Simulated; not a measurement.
**Abstraction of F: C2H2F2Si + SF → C2H2FSi + SF2**

Species: C2H2F2Si `C#C[SiH](F)F`, singlet; SF (Monosulfur monofluoride), doublet; C2H2FSi `C#C[SiH]F`, doublet; SF2 (sulfur difluoride) `FSF`, singlet. A radical takes F: the energy is the difference in strength between the Si–F bond broken and the S–F bond made.

Shapes, held fixed at every level: PBE0-D4/def2-TZVP. Programs: an electronic-structure code. The zero-point and thermal change to 298 K, harmonic and unscaled (PBE0-D4/def2-TZVP), is -5.0 kJ/mol.

Problem. Estimate ΔH(298 K) of this reaction.

Solution. The highest level, CCSD(T)/CBS estimate, gives ΔH(298 K) = +298.3 kJ/mol; the levels span +272.4 to +339.3. The column of differences is taken from that level and isn't an error. No measured value is set beside it here. Spin contamination: C2H2FSi (⟨S²⟩ up to 0.82). Open shells run unrestricted unless RO is named. The CBS estimate extrapolates MP2 from def2-TZVPP and def2-QZVPP and adds CCSD(T) − MP2 in the triple-zeta set, cores frozen.

```csv
level,kind,ΔH(298 K) (kJ/mol),less CCSD(T)/CBS estimate
HF/def2-SVP,Hartree–Fock,+339.3,+41.0
HF/def2-TZVPP,Hartree–Fock,+330.7,+32.4
r2SCAN-D4/def2-TZVPP,meta-GGA,+274.2,-24.1
B3LYP-D4/def2-TZVPP,global hybrid,+282.7,-15.6
PBE0-D4/def2-TZVPP,global hybrid,+272.4,-25.9
r2SCAN0-D4/def2-TZVPP,global hybrid,+288.5,-9.8
MP2/def2-SVP,perturbation theory,+328.5,+30.2
CCSD(T)/CBS estimate,coupled cluster or CI,+298.3,0.0
```

Time and hardware: 28 of the runs behind this (inputs of 2 to 7 atoms) took 0.3 s to 3.1 min of wall time each (median 2.8 s), on 2 to 4 threads of AMD EPYC 7R13 or Intel Xeon Platinum 8375C (where recorded). Among them: CCSD(T)/def2-SVP single point (4 runs), 0.3 to 8.5 s each; PBE0-D4/def2-TZVP vibrational analysis (4 runs), 2.9 s to 2.3 min each. This isn't a like-for-like benchmark. Some hosts were shared, and the program was a development build.
